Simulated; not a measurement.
Reactions of CH3CdFO (`C[O][Cd][F]`).

Program: an electronic-structure code. Geometries: PBE0-D4/def2-TZVP. ΔE: electronic, gas phase. CBS: MP2 limit from def2 TZ/QZ plus the TZ coupled-cluster correction, frozen cores. This one scheme is used for every species. Functionals use def2-TZVPP. Elements past krypton have def2 core potentials. For Br, Cd, Ga, In outer-core shells are correlated without core-valence functions, which leaves a few kJ/mol of doubt a bond. Scalar relativity is left out up to krypton. One conformer a species, not always the lowest.

```json
{"reaction": "`C[O][Cd][F]` + `N[Si]Br` → `[F][Cd][Br]` + `CO[Si]N`", "r2SCAN-D4 (eV)": "-1.42", "ωB97X-V (eV)": "-1.54", "CCSD(T)/CBS(def2) (eV)": "-1.53"}
{"reaction": "`C[O][Cd][F]` + `O[BH][AlH][F]` → `C[O][Cd][OH]` + `F[BH][AlH][F]`", "r2SCAN-D4 (eV)": "0.38", "ωB97X-V (eV)": "0.39", "CCSD(T)/CBS(def2) (eV)": "0.35"}
{"reaction": "`C[O][Cd][F]` + `FB(F)Cl` → `[F][Cd][Cl]` + `COB(F)F`", "r2SCAN-D4 (eV)": "-1.79", "ωB97X-V (eV)": "-1.87", "CCSD(T)/CBS(def2) (eV)": "-1.90"}
{"reaction": "`C[O][Cd][F]` + NH₃ → `[NH2][Cd][F]` + CH₃OH", "r2SCAN-D4 (eV)": "0.05", "ωB97X-V (eV)": "0.03", "CCSD(T)/CBS(def2) (eV)": "0.00"}
{"reaction": "`C[O][Cd][F]` + `[NH2][In]([OH])[SH]` → `C[O][In]([NH2])[SH]` + `[OH][Cd][F]`", "r2SCAN-D4 (eV)": "-0.03", "ωB97X-V (eV)": "-0.03", "CCSD(T)/CBS(def2) (eV)": "-0.07"}
{"reaction": "`C[O][Cd][F]` + `C[S][Ga]([F])[F]` → `C[S][Cd][F]` + `C[O][Ga]([F])[F]`", "r2SCAN-D4 (eV)": "-0.42", "ωB97X-V (eV)": "-0.46", "CCSD(T)/CBS(def2) (eV)": "-0.49"}
{"reaction": "`C[O][Cd][F]` + `[CH3][Ga]([NH2])[OH]` → `C[O][Ga]([CH3])[NH2]` + `[OH][Cd][F]`", "r2SCAN-D4 (eV)": "-0.03", "ωB97X-V (eV)": "-0.05", "CCSD(T)/CBS(def2) (eV)": "-0.07"}
{"reaction": "`C[O][Cd][F]` + `CC[SiH2]P` → `C[CH2][Cd][F]` + `CO[SiH2]P`", "r2SCAN-D4 (eV)": "-0.92", "ωB97X-V (eV)": "-0.89", "CCSD(T)/CBS(def2) (eV)": "-0.94"}
{"reaction": "`C[O][Cd][F]` + H₂O → `[OH][Cd][F]` + CH₃OH", "r2SCAN-D4 (eV)": "-0.06", "ωB97X-V (eV)": "-0.09", "CCSD(T)/CBS(def2) (eV)": "-0.07"}
```

Largest T1 diagnostic: 0.018, for `C[O][Cd][F]`.

Wall-clock times of runs on species here (3 to 13 atoms): PBE0-D4/def2-TZVPP single point (25 runs), 0.2 to 8.5 s each on 2 to 4 threads, plus one NVIDIA H100 GPU for one of the runs; PBE0-D4/def2-TZVP vibrational analysis (24 runs), 0.8 s to 6.7 min each on 2 to 4 threads, plus one NVIDIA H100 GPU for one of the runs. They ran on various AMD EPYC, Arm Neoverse and Intel Xeon processors (where recorded). Some hosts and some GPUs were shared, so the times are rough. The program was a development build.
